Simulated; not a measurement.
Compare A (`CO[SiH2]O[SiH3]`) with its isomer B (`C[SiH](O)[SiH2]O`).

Computed with an electronic-structure code on PBE0-D4/def2-TZVP structures; ΔE is electronic, products minus reactants. CCSD(T)/CBS adds triple-zeta CCSD(T) − MP2 to the extrapolated MP2 energy (def2 sets, frozen cores). Functionals use def2-TZVPP. B3LYP here is the variant with VWN-RPA as its local correlation; programs differ in this. One conformer a species, not always the lowest.

(1) Which is lower in electronic energy at CCSD(T)/CBS, and by how much? (Estimate.)

(2) Give E(B) − E(A) in kcal/mol with CCSD(T)/def2-TZVPP, PBE-D4, B2PLYP, CCSD/def2-TZVPP, B3LYP-D4, PBE0-D4, B3LYP. (An estimate is asked.)

Largest T1 diagnostic: 0.012.

## Answers

(1) Computed: A, by 9.7 kcal/mol.

(2) The calculation gave: CCSD(T)/def2-TZVPP 10.7, PBE-D4 3.3, B2PLYP 11.7, CCSD/def2-TZVPP 11.9, B3LYP-D4 11.0, PBE0-D4 5.4, B3LYP 11.3. None reverses the order clearly.

In def2-TZVPP, CCSD(T) changes the Hartree–Fock value by −9.6 kcal/mol (the triples alone add −1.1 kcal/mol) and MP2 changes it by −9.6 kcal/mol. From PBE to PBE0 (25 % exact exchange), in def2-TZVPP and without D4, E(B) − E(A) moves by +2.1 kcal/mol.

Wall times of runs on species here (13 atoms): PBE-D4/def2-TZVPP single point (2 runs), 3 s each; CCSD(T)/def2-TZVPP single point (2 runs), 4.4 to 5 min each. They ran on 4 threads of Arm Neoverse V1 or Arm Neoverse V2. The hosts were shared, so the times are rough. The program was a development build.
